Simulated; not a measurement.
Reactions of FH₅O₃Si₂ (`O[SiH](O)O[SiH2]F`).

Calculated with an electronic-structure code (gas phase, PBE0-D4/def2-TZVP geometries, no zero-point term in ΔE). CCSD(T)/CBS adds triple-zeta CCSD(T) − MP2 to the extrapolated MP2 energy (def2 sets, frozen cores). This one scheme is used for every species, atoms too. No spin–orbit coupling; open shells (•) take unrestricted orbitals. Spin–orbit coupling would lower the free atoms: a little for F, O, Si. One conformer a species, not always the lowest.

```
                                                                   reaction  CCSD/CBS(def2) (eV)
        `O[SiH](O)O[SiH2]F` + `C[SiH2]N` → `C[SiH2]N[SiH](O)O` + `O[SiH2]F`                 0.57
                             `O[SiH](O)O[SiH2]F` → F• + 5 H• + 3 O• + 2 Si•                45.27
                      `O[SiH](O)O[SiH2]F` + NH₃ → `N[SiH2]F` + `O[SiH](O)O`                 0.61
                                `O[SiH](O)O[SiH2]F` → `O[SiH2]F` + `O[Si]O`                 2.82
                         `O[SiH](O)O[SiH2]F` + H₂ → `O[SiH2]O[SiH2]F` + H₂O                 1.02
`O[SiH](O)O[SiH2]F` + `N[SiH](Cl)Cl` → `O[SiH](O)N[SiH](Cl)Cl` + `O[SiH2]F`                 0.60
                      `O[SiH](O)O[SiH2]F` + H₂O → `O[SiH2]O[SiH](O)O` + H–F                 0.43
   `O[SiH](O)O[SiH2]F` + `[NH2][AlH2]` → `F[SiH2][NH][AlH2]` + `O[SiH](O)O`                 0.54
        `O[SiH](O)O[SiH2]F` + `N[SiH2]F` → `O[SiH](O)N[SiH2]F` + `O[SiH2]F`                 0.62
`O[SiH](O)O[SiH2]F` + `O[Si](O)(F)F` → `O[SiH](O)O[Si](O)(F)F` + `O[SiH2]F`                -0.07
```

Task: Give the CCSD(T)/CBS values in the same order. (Best estimate.)

Result: Computed: 0.54, 45.89, 0.60, 2.78, 1.04, 0.57, 0.41, 0.52, 0.59, -0.09 eV.

Largest T1 diagnostic: 0.015, for `O[Si]O`.

Wall times of runs on species here (2 to 15 atoms): PBE0-D4/def2-TZVP relaxation (20 runs), 0.15 s to 4.3 min each on 2 to 4 threads, plus one NVIDIA H100 GPU for 5 of the runs; PBE0-D4/def2-TZVP vibrational analysis (15 runs), 0.15 s to 2.1 min each on 2 to 4 threads. They ran on various AMD EPYC and Arm Neoverse processors (where recorded). Some hosts and some GPUs were shared, so the times are rough. The program was a development build.
